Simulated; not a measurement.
Porphine complexes: binding per atom (eV) at several levels, gas phase, relaxed structures. Core potentials for Rh in the def2 sets, no spin–orbit coupling. Binding counts from free atoms in the multiplicity of their measured ground term, without zero-point energy. Singlets are spin-restricted. Names give formal oxidation states. A dash marks a value that wasn't run or was left out as unsound. The structures are stationary points that may keep the symmetry of their start. Remarks come from the PBE and PBE0 runs and from stability tests at other levels; not every state was tested.

```json
{"species": "Be porphine (C20H12BeN4)", "state": "singlet", "geometry": "PBE-D4/def2-SVP", "PBE-D4/def2-TZVP": "5.68", "r2SCAN-D4/def2-TZVP": "5.46", "PBE0-D4/def2-SVP": "5.62", "PBE0-D4/def2-TZVP": "5.52", "remarks": "–"}
{"species": "CrCl porphine (C20H12ClCrN4)", "state": "quartet", "geometry": "PBE-D4/def2-SVP", "PBE-D4/def2-TZVP": "5.63", "r2SCAN-D4/def2-TZVP": "5.40", "PBE0-D4/def2-SVP": "5.55", "PBE0-D4/def2-TZVP": "5.45", "remarks": "–"}
{"species": "ScCl porphine (C20H12ClN4Sc)", "state": "singlet", "geometry": "PBE-D4/def2-SVP", "PBE-D4/def2-TZVP": "–", "r2SCAN-D4/def2-TZVP": "–", "PBE0-D4/def2-SVP": "5.65", "PBE0-D4/def2-TZVP": "5.55", "remarks": "restricted SCF unstable in HF"}
{"species": "RhCl porphine (C20H12ClN4Rh)", "state": "singlet", "geometry": "r2SCAN-D4/def2-SVP", "PBE-D4/def2-TZVP": "5.63", "r2SCAN-D4/def2-TZVP": "5.39", "PBE0-D4/def2-SVP": "5.54", "PBE0-D4/def2-TZVP": "5.45", "remarks": "restricted SCF unstable in HF"}
```

(1) Estimate the column for PBE-D4/def2-SVP.

(1) Be porphine (C20H12BeN4) 5.79; CrCl porphine (C20H12ClCrN4) 5.73; ScCl porphine (C20H12ClN4Sc) 5.82; RhCl porphine (C20H12ClN4Rh) 5.73.

Timing: 47 timed runs behind this (inputs of 37 to 38 atoms) took 3.1 to 48 s of wall time each (median 13 s), on one NVIDIA H100 GPU, with 2 threads of AMD EPYC 7R13. Of these: PBE-D4/def2-SVP single point (4 runs, 37 to 38 atoms), 3.1 to 7.5 s each; PBE-D4/def2-TZVP single point (13 runs, 37 to 38 atoms), 4.6 to 32 s each; r2SCAN-D4/def2-TZVP single point (8 runs, 37 to 38 atoms), 5.5 to 25 s each; r2SCAN-D4/def2-SVP relaxation (38 atoms), 48 s. This isn't a like-for-like benchmark. The hosts and some GPUs were shared, and the program was a development build.
